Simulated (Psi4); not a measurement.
Here is a job for Psi4.
```
memory 2 GB

molecule {
0 1
C    -0.00785030    1.37740407   -0.51360720
S     0.00254915   -0.00233310    0.66481604
C     0.00387440   -1.37376512   -0.52330710
H    -0.00953359    2.29198623    0.06939964
H     0.88368653    1.33243683   -1.13329467
H    -0.90367752    1.32479552   -1.12646809
H     0.01000382   -2.29241661    0.05323624
H    -0.89238709   -1.32447364   -1.13580872
H     0.89497696   -1.31683233   -1.14263530
}

set {
  basis cc-pvdz
}

energy('scs-mp2')
print_variables()
```

Problem. What is the computed total energy (SCS-MP2/cc-pVDZ (Psi4))?

Solution. -477.2003 Eh

Problem. Estimate the nuclear repulsion energy that SCS-MP2/cc-pVDZ returns for this input.

Solution. 110.9206 Eh

Problem. What plain MP2 correlation energy, before the spin components are scaled, does this SCS-MP2/cc-pVDZ run print?

Solution. -0.4417 Eh
